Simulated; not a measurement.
Nb21+, 20 electrons, occupied as [Ar] 3d1.5 4f0.5 (fractional occupations, a model configuration). Method: Dirac Kohn-Sham, PBE, spin-unpolarised, spherical densities, finite nucleus; open shells fill j = l - 1/2 first; Fermi nuclear charge, rms radius 4.324 fm; computed with a radial shooting solver on a logarithmic mesh with Libxc functionals.

Spin-orbit splittings of the eigenvalues, e(l+1/2) - e(l-1/2), with zeta = 2 splitting/(2l+1) and mean radii in bohr:

shell  occ.  splitting (eV)  zeta (eV)  <r> j=l-1/2  <r> j=l+1/2
2p        6           96.68      64.46       0.1337       0.1381
3p        6           20.14      13.42       0.3919       0.3994
3d      1.5           4.298      1.719       0.3586       0.3608
4f      0.5          0.3767     0.1076       0.7540       0.7552

Cost: the calculation behind this needed 0.12 s on one thread (processor not recorded).
